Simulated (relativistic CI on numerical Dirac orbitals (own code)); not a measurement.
## Electric-dipole transitions in Mc93+

These numbers are calculated, not measured: Dirac-Coulomb-Breit CI, KLI orbitals optimised for each configuration, a model potential for QED, unscaled Slater integrals (own radial code, finite nucleus).

CI space (outside the closed core [Ne]): 3s2 3p6 3d4, 3s2 3p5 3d5, 3s2 3p4 3d6, 3s 3p6 3d5, 3p6 3d6, 3s2 3p6 3d3 4s, 3s 3p5 3d6, 3s2 3p6 3d3 4p, 3s2 3p6 3d3 4d, 3s2 3p5 3d4 4s, 3s2 3p6 3d3 4f, 3s2 3p6 3d2 4s2, 3s2 3p6 3d2 4s 4p, 3s2 3p6 3d2 4s 4d, 3s2 3p5 3d3 4s2, 3s2 3p6 3d3 5s. Levels of other configurations are missing.

| λ vac (nm) | Lower | Upper | A (s⁻¹) | log gf | S velocity/length |
| --- | --- | --- | --- | --- | --- |
| 1.0232 | 3s2 3p6 3d4 3G_4 [16] | 3s2 3p5 3d5 3G°_3 [142] | 7.95e+12 | -0.06 | 0.88 |
| 1.0249 | 3s2 3p6 3d4 3H_4 [10] | 3s2 3p5 3d5 3G°_3 [129] | 7.99e+12 | -0.06 | 0.86 |
| 1.0265 | 3s2 3p5 3d5 3P°_2 [9] | 3s2 3p4 3d6 3D_3 [128] | 3.59e+12 | -0.40 | 1.03 |
| 1.0279 | 3s2 3p6 3d4 3F_4 [20] | 3s2 3p5 3d5 3D°_3 [147] | 1.38e+13 | 0.18 | 0.85 |
| 1.0282 | 3s2 3p6 3d4 1I_6 [13] | 3s2 3p5 3d5 1H°_5 [134] | 1.22e+13 | 0.33 | 0.80 |
| 1.0289 | 3s2 3p6 3d4 5D_2 [7] | 3s2 3p5 3d5 5P°_1 [124] | 1.31e+13 | -0.20 | 0.91 |
| 1.0298 | 3s2 3p6 3d4 1D_2 [4] | 3s2 3p5 3d5 3D°_1 [68] | 1.34e+13 | -0.19 | 0.87 |
| 1.0312 | 3s2 3p6 3d4 3F_3 [5] | 3s2 3p5 3d5 3D°_2 [69] | 1.28e+13 | 0.01 | 0.85 |
| 1.0323 | 3s2 3p5 3d5 3F°_4 [6] | 3s2 3p4 3d6 3F_4 [119] | 8.57e+12 | 0.09 | 0.95 |
| 1.0326 | 3s2 3p6 3d4 1G_4 [3] | 3s2 3p5 3d5 1G°_4 [64] | 1.35e+13 | 0.29 | 0.96 |
| 1.0327 | 3s2 3p6 3d4 5D_1 [2] | 3s2 3p5 3d5 3D°_1 [58] | 1.40e+13 | -0.17 | 0.95 |
| 1.0335 | 3s2 3p6 3d4 5D_3 [11] | 3s2 3p5 3d5 3F°_2 [127] | 6.52e+12 | -0.28 | 0.89 |
| 1.0337 | 3s2 3p6 3d4 3H_5 [12] | 3s2 3p5 3d5 3G°_4 [126] | 1.13e+13 | 0.21 | 0.84 |
| 1.0345 | 3s2 3p6 3d4 1G_4 [3] | 3s2 3p5 3d5 3F°_3 [63] | 9.92e+12 | 0.05 | 0.85 |
| 1.0369 | 3s2 3p6 3d4 3F_3 [5] | 3s2 3p5 3d5 3F°_3 [67] | 1.07e+13 | 0.08 | 0.96 |
| 1.0393 | 3s2 3p6 3d4 3P_0 [1] | 3s2 3p5 3d5 3D°_1 [21] | 1.25e+13 | -0.22 | 0.96 |
| 1.0394 | 3s2 3p5 3d5 3P°_2 [9] | 3s2 3p4 3d6 3P_1 [122] | 1.08e+13 | -0.28 | 0.91 |
| 1.0402 | 3s2 3p5 3d5 3D°_3 [14] | 3s2 3p4 3d6 3P_2 [130] | 7.19e+12 | -0.23 | 0.90 |
| 1.0410 | 3s2 3p6 3d4 1D_2 [4] | 3s2 3p5 3d5 3D°_2 [65] | 1.16e+13 | -0.03 | 0.98 |
| 1.0420 | 3s2 3p5 3d5 3D°_3 [14] | 3s2 3p4 3d6 3D_3 [128] | 9.56e+12 | 0.04 | 0.97 |
| 1.0477 | 3s2 3p6 3d4 3H_4 [10] | 3s2 3p5 3d5 3F°_4 [113] | 3.11e+12 | -0.34 | 0.95 |
| 1.0491 | 3s2 3p5 3d5 3F°_4 [6] | 3s2 3p4 3d6 3F_4 [106] | 2.96e+12 | -0.36 | 0.91 |
| 1.0494 | 3s2 3p6 3d4 3H_4 [10] | 3s2 3p5 3d5 5F°_3 [111] | 3.62e+12 | -0.38 | 0.87 |
| 1.0501 | 3s2 3p5 3d5 3I°_7 [28] | 3s2 3p4 3d6 3I_7 [183] | 8.74e+12 | 0.34 | 0.95 |
| 1.0504 | 3s2 3p5 3d5 7P°_4 [24] | 3s2 3p4 3d6 5D_4 [168] | 5.53e+12 | -0.08 | 0.95 |
| 1.0506 | 3s2 3p6 3d4 3H_5 [12] | 3s2 3p5 3d5 3H°_5 [116] | 9.64e+12 | 0.24 | 0.96 |
| 1.0508 | 3s2 3p5 3d5 5F°_5 [27] | 3s2 3p4 3d6 3G_5 [177] | 4.39e+12 | -0.10 | 0.94 |
| 1.0515 | 3s2 3p6 3d4 3F_4 [20] | 3s2 3p5 3d5 3F°_4 [144] | 1.01e+13 | 0.18 | 0.95 |
| 1.0519 | 3s2 3p5 3d5 3H°_6 [25] | 3s2 3p4 3d6 3H_6 [176] | 7.04e+12 | 0.18 | 0.95 |
| 1.0522 | 3s2 3p6 3d4 1I_6 [13] | 3s2 3p5 3d5 1I°_6 [115] | 1.05e+13 | 0.36 | 0.96 |
| 1.0522 | 3s2 3p5 3d5 3I°_7 [28] | 3s2 3p4 3d6 3H_6 [178] | 4.12e+12 | -0.05 | 0.83 |
| 1.0549 | 3s2 3p6 3d4 5D_3 [11] | 3s2 3p5 3d5 5F°_3 [111] | 5.23e+12 | -0.21 | 0.98 |
| 1.0567 | 3s2 3p6 3d4 3H_4 [10] | 3s2 3p5 3d5 3H°_4 [108] | 3.54e+12 | -0.27 | 0.91 |
| 1.0578 | 3s2 3p5 3d5 3D°_3 [14] | 3s2 3p4 3d6 3F_4 [119] | 4.48e+12 | -0.17 | 1.07 |
| 1.0631 | 3s2 3p6 3d4 1G_4 [3] | 3s2 3p5 3d5 3G°_5 [51] | 2.83e+12 | -0.28 | 1.04 |
| 1.0636 | 3s2 3p5 3d5 3F°_4 [6] | 3s2 3p4 3d6 3D_3 [98] | 4.40e+12 | -0.28 | 0.90 |
| 1.0647 | 3s2 3p6 3d4 3G_4 [16] | 3s2 3p5 3d5 3G°_4 [118] | 4.05e+12 | -0.21 | 0.93 |
| 1.0655 | 3s2 3p5 3d5 3D°_1 [21] | 3s2 3p4 3d6 3D_2 [140] | 1.49e+13 | 0.10 | 0.98 |
| 1.0695 | 3s2 3p6 3d4 3F_3 [5] | 3s2 3p5 3d5 3F°_4 [54] | 4.08e+12 | -0.20 | 0.99 |
| 1.0718 | 3s2 3p6 3d4 3G_5 [42] | 3s2 3p5 3d5 3G°_5 [188] | 6.56e+12 | 0.09 | 0.91 |
| 1.0749 | 3s2 3p5 3d5 3F°_4 [6] | 3s2 3p4 3d6 3G_5 [93] | 5.52e+12 | 0.02 | 1.05 |
| 1.0751 | 3s2 3p6 3d4 1D_2 [4] | 3s2 3p5 3d5 1F°_3 [50] | 3.42e+12 | -0.38 | 0.98 |
| 1.0786 | 3s2 3p6 3d4 3H_6 [39] | 3s2 3p5 3d5 3H°_6 [179] | 6.53e+12 | 0.17 | 0.93 |
| 1.0916 | 3s2 3p6 3d4 1G_4 [3] | 3s2 3p5 3d5 3G°_5 [43] | 1.99e+12 | -0.41 | 1.02 |
| 1.1090 | 3s2 3p6 3d4 1I_6 [13] | 3s2 3p5 3d5 3I°_7 [84] | 2.05e+12 | -0.25 | 1.06 |

Terms are leading LS components. Brackets give the number of a level in order of energy, since labels repeat. The list gives strong lines, with weight on those to low levels, among the lowest 200 of 2423 levels, so that lines to higher ones, which can be the strongest, are missing. Levels whose partners in the same complex of configurations lie outside the list can be far off, and so can their lines. Rates are taken at the computed energies, electric ones in the length gauge. A velocity-to-length ratio far from 1 marks an uncertain rate.

At this charge energies of transitions that change n are usually good to better than 1 %, and those within a shell (Δn = 0) to a few per cent.

LS names give the leading component of a level, which can be under half, so a name can repeat, a term be missing and a line seem to break the LS rules.

The run behind this needed 1.6 s (wall time) on one thread (processor not recorded).
